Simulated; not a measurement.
Series: H-ended Si [110] rods of face-fused adamantane cages. Isolated molecules, 0 K electronic values unless said otherwise. Each species was relaxed from one start; no search for lower structures was made at this level. All members: neutral, multiplicity 1. Level: PBE-D3(BJ)/def2-SVP.

```
species                  n (atoms other than H)     1/n  HOMO–LUMO gap (eV)
-----------------------  ----------------------  ------  ------------------
Si46H52 rod of 10 cages                      46  0.0217                2.78
Si38H44 rod of 8 cages                       38  0.0263            withheld
Si30H36 rod of 6 cages                       30  0.0333                3.26
Si22H28 rod of 4 cages                       22  0.0455                3.75
Si18H24 rod of 3 cages                       18  0.0556                4.09
Si14H20 rod of 2 cages                       14  0.0714                4.43
Si10H16 rod of 1 cage                        10  0.1000                4.96
```

Problem. Fit HOMO–LUMO gap = a + b·x to the 6 complete rows by least squares, with x = 1/n. Give a, b and the rms residual, and predict the withheld value.

Solution. Means of the 6 rows: x̄ = 0.054583, ȳ = 3.8783 eV. Σ(x − x̄)² = 0.0039633 and Σ(x − x̄)(y − ȳ) = 0.10906, so b = 27.517 and a = ȳ − b·x̄ = 2.376 eV. The rms residual is 0.143 eV. At x = 0.0263 the line gives 3.10 eV. The run for Si38H44 rod of 8 cages gave 2.96 eV, so the line is off by 0.14 eV, within twice the rms residual.

Codes: unnamed code.
